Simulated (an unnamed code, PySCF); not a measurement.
C₃H₆AlF (SMILES C=C[CH2][AlH][F]), singlet, at a GFN2-xTB geometry (such geometries of metal compounds can be far from the true shape), with bond 8-4 at 2.4 times its length. Base run: CASSCF(4,4)/STO-3G (PySCF).

PySCF was given this input:
```python
from pyscf import gto, scf, mcscf
import numpy

mol = gto.M(
    atom='''
Al    0.49779339    0.50760533    0.63957740
C    -0.81296393   -0.90141682    0.06282031
C    -1.10800333   -0.47306683   -1.33165700
C    -0.20152646   -0.47423991   -2.29975491
H    -1.72402482   -0.99928610    0.66074483
H    -0.32347230   -1.88316115    0.06706347
H    -2.10540984   -0.10089583   -1.52946193
H     2.19882567   -1.35432970   -1.86459032
H    -0.42839806   -0.16148608   -3.30384959
F     0.99107057    0.78251390    2.19037665
H     1.12669790    1.43661990   -0.39240691
''',
    basis='sto-3g',
    verbose=4,
)

mf = scf.RHF(mol)
mf.kernel()
mc = mcscf.CASSCF(mf, 4, 4)
mc.fix_spin_(ss=0.0)
mc.kernel()
occ = numpy.linalg.eigvalsh(mc.fcisolver.make_rdm1(mc.ci, mc.ncas, mc.nelecas))[::-1]
ss = mc.fcisolver.spin_square(mc.ci, mc.ncas, mc.nelecas)[0]
print('natural occupations', occ.round(4), ' <S^2>', round(ss, 4))
```

Programs used: unnamed code, PySCF; a row that names a program was run with it.

The base run was repeated with changes; each row names its change, and settings that it needs were set with it.

| change | ΔE vs base (mEh) | natural occupations | <S^2> of the state | outcome |
|---|---|---|---|---|
| base | 0.000 | 1.86 1.32 0.68 0.14 | 0.00 | converged |
| solver = newton | 0.000 | 1.86 1.32 0.68 0.14 | 0.00 | converged |
| active space = 2 electrons, 4 orbitals | 47.010 | 1.32 0.68 0.00 0.00 | 0.00 | converged |
| fix_spin_ = off | 0.000 | 1.86 1.32 0.68 0.14 | 0.00 | converged |
| state_average = 2 states | [?] | - | - | converged |
| active space = 8 electrons, 6 orbitals | - | - | - | not converged |
| code = unnamed; correction = SC-NEVPT2, all electrons | [?] | - | - | converged |
| active space = 2 electrons, 2 orbitals | 47.015 | 1.32 0.68 | 0.00 | converged |
| code = unnamed | 0.018 | - | - | converged |
| conv_tol = 1e-5 | 0.000 | 1.86 1.32 0.68 0.14 | 0.00 | converged |
| start = MP2 natural orbitals | 0.000 | 1.86 1.32 0.68 0.14 | 0.00 | converged |

Q: Fill in the missing entries.

A: 
- state_average = 2 states, ΔE vs base (mEh): 2.242
- code = unnamed; correction = SC-NEVPT2, all electrons, ΔE vs base (mEh): -176.2

Active orbitals are taken around the Fermi level unless the row says otherwise; CASSCF can end in different local minima, and two programs can end on different orbitals. State-averaged rows give the lowest state.
